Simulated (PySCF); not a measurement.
# Correlation energy of Rn⁺ (radon, charge +1)

[Xe] 4f14 5d10 6s2 6p5, 2P determinant. Computed with PySCF 2.14 in x2c-TZVPPall (11s7p6d3f, 83 functions), with scalar relativity by spin-free X2C-1e. Frozen: [Xe] 4f14 5d10; 7 electrons correlated.

MP2 pair energies summed by pair of shells (mhartree):

```csv
pair,energy,share (%)
6p-6p,-62.99,62.9
6s-6p,-31.85,31.8
6s-6s,-5.30,5.3
```

Total MP2 correlation energy: -100.14 mhartree.

Same-spin part -22.74 and opposite-spin part -77.40 mhartree; SCS-MP2 scales them by 1/3 and 6/5 to -100.46 mhartree.
